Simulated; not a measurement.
Spin states of SbCl3, started from a rough parent molecule geometry. Each multiplicity (1, 3) was relaxed separately from this start (or a copy with other small noise):

```xyz
4

Sb    -0.0505    -0.0200     0.9399
Cl    -1.7714    -0.9323    -0.3349
Cl     0.0778     1.9886    -0.2947
Cl     1.7441    -1.0363    -0.3103
```

Charge 0. Energies are electronic, without zero-point terms. Runs at multiplicity 5 are not shown (unconverged, doubtful or too high), so this orders the listed states alone. The multiplicity alone is fixed; the spatial state is the one that the search reached.

Problem. What spin state does PBE0/def2-TZVP with def2 ECPs (unrestricted) prefer here?

Solution. Singlet < triplet. The singlet lies lowest; the triplet follows 57.4 kcal/mol above it.

```tsv
state	ΔE (kcal/mol)	<S²>	point group	bonding	Hessian
singlet	0.0	0.00	C3v	same bonds, pyramidal, angles summing to 293°	minimum
triplet	57.4	2.01	D3h	same bonds, trigonal planar	minimum
```

- singlet: distances Sb1–Cl2 2.335 Å, Sb1–Cl3 2.335 Å, Sb1–Cl4 2.335 Å; angles at Sb1 98, 98, 98°.
- triplet: distances Sb1–Cl2 2.384 Å, Sb1–Cl3 2.384 Å, Sb1–Cl4 2.384 Å; angles at Sb1 120, 120, 120°.

Spin–orbit coupling is left out, which matters for heavy atoms.
